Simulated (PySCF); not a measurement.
# Choosing a basis for TDDFT

Compound: furfural, C₅H₄O₂.
Z-matrix (Å and degrees, PBE0-D3(BJ)/def2-SVP geometry), rows numbered from 1:
```
O 
C   1  1.2074
C   2  1.4564  1  123.66
C   3  1.3732  2  132.30  1     0.01
C   4  1.4195  3  106.11  2  -179.89
C   5  1.3700  4  105.76  3    -0.02
O   6  1.3377  5  110.81  4    -0.01
H   2  1.1191  1  122.39  3  -179.92
H   4  1.0875  3  125.25  2     0.11
H   5  1.0877  4  127.77  3   179.99
H   6  1.0876  5  132.85  4   179.98
```

TDDFT with PBE0 (PySCF), vertical singlets, core orbitals frozen in the response, spherical d and f functions. One conformer (not necessarily the lowest) at the PBE0-D3(BJ)/def2-SVP geometry, without solvent, vibrations or thermal averaging.

```json
{"basis": "6-31G*", "functions": "106", "diffuse": "no", "S1 (eV)": "3.84", "S2 (eV)": "5.18", "S3 (eV)": "6.06", "S4 (eV)": "7.17", "S5 (eV)": "7.36", "LUMO (eV)": "-1.46", "α (au)": "53.9"}
{"basis": "def2-SVP", "functions": "118", "diffuse": "no", "S1 (eV)": "3.79", "S2 (eV)": "5.18", "S3 (eV)": "6.06", "S4 (eV)": "7.05", "S5 (eV)": "7.31", "LUMO (eV)": "-1.68", "α (au)": "55.9"}
{"basis": "6-31+G*", "functions": "134", "diffuse": "yes", "S1 (eV)": "3.84", "S2 (eV)": "4.99", "S3 (eV)": "5.93", "S4 (eV)": "6.50", "S5 (eV)": "7.00", "LUMO (eV)": "-1.84", "α (au)": "63.3"}
{"basis": "def2-SVPD", "functions": "178", "diffuse": "yes", "S1 (eV)": "3.79", "S2 (eV)": "4.98", "S3 (eV)": "5.91", "S4 (eV)": "6.94", "S5 (eV)": "6.95", "LUMO (eV)": "-1.94", "α (au)": "65.9"}
{"basis": "aug-cc-pVDZ", "functions": "197", "diffuse": "yes", "S1 (eV)": "3.78", "S2 (eV)": "4.92", "S3 (eV)": "5.87", "S4 (eV)": "6.22", "S5 (eV)": "6.78", "LUMO (eV)": "-1.88", "α (au)": "67.3"}
{"basis": "def2-TZVP", "functions": "241", "diffuse": "no", "S1 (eV)": "3.79", "S2 (eV)": "4.98", "S3 (eV)": "5.91", "S4 (eV)": "6.97", "S5 (eV)": "7.04", "LUMO (eV)": "-1.83", "α (au)": "63.6"}
```

Q: How much do these states and the polarisability depend on the basis?

A: States are compared by their number. Against the largest diffuse basis here (aug-cc-pVDZ, itself not a converged limit), sets without diffuse functions differ by up to 0.07 eV in S1 and 0.58 eV in S5; the smaller diffuse sets differ by up to 0.06 and 0.23 eV. State by state, the largest deviation of a set without diffuse functions is S1 0.07, S2 0.26, S3 0.19, S4 0.95, S5 0.58 eV. The same number needn't mean the same state in each row. Against aug-cc-pVDZ the polarisability deviates by -20% in 6-31G*, -17% in def2-SVP, -6% in 6-31+G*, -2% in def2-SVPD, -6% in def2-TZVP. A single + in a Pople set puts diffuse functions on heavy atoms only.

Wall times with 11 atoms in the input: TDDFT PBE0/6-31G*, 9.6 s; TDDFT PBE0/def2-SVP, 12 s; TDDFT PBE0/6-31+G*, 14 s; TDDFT PBE0/aug-cc-pVDZ, 26 s; TDDFT PBE0/def2-TZVP, 38 s; TDDFT PBE0/def2-SVPD, 72 s. They ran on one thread (processor not recorded). The times give a sense of scale, and aren't a controlled comparison.
